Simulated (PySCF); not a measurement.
These compounds are isomers of formula C8H12O.

A. `InChI=1S/C8H12O/c1-5-6-8(3,4)7(2)9/h1-4H3`
B. SMILES C=C[C@@H]1CCC[C@@H]2O[C@H]12
C. `C(C(C(=C)C)=C=O)CC`
D. `COC[C@]12C[C@@H]3[C@H](C1)[C@@H]32`

Spectrum 1. ¹³C{¹H} NMR (computed): δ 80.0 (CH2), 61.7 (CH3), 49.9 (C), 41.1 (CH2), 33.6 (CH), 18.3 (CH).

Spectrum 2. ¹³C{¹H} NMR (computed): δ 210.7 (C), 141.3 (C), 108.7 (CH2), 45.6 (C), 31.7 (CH2), 27.8 (CH2), 25.9 (CH3), 16.7 (CH3).

Spectrum 3. ¹³C{¹H} NMR (computed): δ 151.2 (CH), 120.6 (CH2), 53.8 (CH), 50.0 (CH), 49.8 (CH), 29.2 (CH2), 28.5 (CH2), 25.7 (CH2).

Spectrum 4. ¹³C{¹H} NMR (computed): δ 216.9 (C), 91.5 (C), 87.8 (C), 43.8 (C), 31.1 (CH3), 29.0 (CH3), 4.8 (CH3).

Calculated, not measured (PySCF 2.14): σ from GIAO-PBE0/pcSseg-1, geometry: GFN2-xTB. Non-relativistic, no solvent, one computed conformer, rapidly exchanging positions averaged.

Referencing at the same level of theory: ¹³C (σ = 186.93 ppm) vs TMS. Shifts are as computed. Against solution values, carbons near 30 ppm lie about +3 ppm off and those near 130 ppm about +5 ppm. Of 1211 compounds with measured shifts, 218 miss one by over three times the rms of a fit or turn the order of signals round; such compounds aren't used in these exercises.

Task: Match each spectrum to its structure.

Result: 1–D, 2–C, 3–B, 4–A.

- Spectrum 1 (D): 6 ¹³C signals; δC 80.0 is an sp3 CH2 bonded to O; δC 61.7 is a methyl carbon bonded to O.
- Spectrum 2 (C): 8 ¹³C signals; δC 141.3 is a fully substituted alkene carbon; δC 108.7 is a terminal =CH2 carbon.
- Spectrum 3 (B): 8 ¹³C signals; δC 151.2 is an alkene CH; δC 120.6 is a terminal =CH2 carbon.
- Spectrum 4 (A): 7 ¹³C signals; δC 216.9 is a ketone carbonyl carbon; δC 91.5 is an alkyne carbon.

Timing: 4 timed runs behind this (PBE0/pcSseg-1 NMR shielding; inputs of 21 atoms) needed 34 s to 1.9 min of wall time each, on one thread of Arm Neoverse N1 or Intel Xeon at 2.5 GHz (where recorded). Some hosts were shared with other jobs, which can slow a run.
